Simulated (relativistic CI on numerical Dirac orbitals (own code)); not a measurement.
## Ts LXV: q coefficients and field-shift factors

Calculated at this level of theory: Dirac-Coulomb-Breit CI, orbitals from a KLI potential per configuration, derivatives by finite differences, unscaled Slater integrals, QED left out (own radial code, finite nucleus).

CI space (outside the closed core [Kr] 4d10): 4f⁷.

With x = (α/α₀)² − 1 an excitation energy changes as ω = ω₀ + qx; K = 2q/ω₀ is the relative enhancement. Terms are leading LS components, so labels can repeat. The field-shift factor is F = δν/δ⟨r²⟩ for the transition from the lowest level.

Lowest level 4f⁷ ⁴D°7/2.

| Level | ω₀ (cm⁻¹) | q (cm⁻¹) | F (GHz/fm²) |
| --- | --- | --- | --- |
| 4f⁷ ⁶P°7/2 | 346848 | 395800 | 217 |
| 4f⁷ ⁴H°9/2 | 411332 | 381400 | 218 |
| 4f⁷ ⁴F°5/2 | 415553 | 388600 | 221 |
| 4f⁷ ²L°17/2 | 423612 | 366800 | 216 |
| 4f⁷ ²H°11/2 | 456482 | 380400 | 224 |
| 4f⁷ ²F°7/2 | 461433 | 388100 | 227 |
| 4f⁷ ²I°13/2 | 462878 | 375100 | 223 |
| 4f⁷ ²G°9/2 | 482811 | 382400 | 227 |
| 4f⁷ ⁴S°3/2 | 488407 | 403900 | 236 |
| 4f⁷ ⁴I°15/2 | 495679 | 378600 | 228 |
| 4f⁷ ⁴H°11/2 | 524913 | 386400 | 234 |
| 4f⁷ ⁴D°5/2 | 535684 | 395900 | 238 |
| 4f⁷ ²I°13/2 | 544431 | 382600 | 234 |

At this charge energies of transitions that change n are usually good to better than 1 %, and those within a shell (Δn = 0) to a few per cent.

(1) Which transition from the lowest level has the largest |K|?

Results:

(1) 4f⁷ ⁶P°7/2 at 346848 cm⁻¹, K = 2.28.
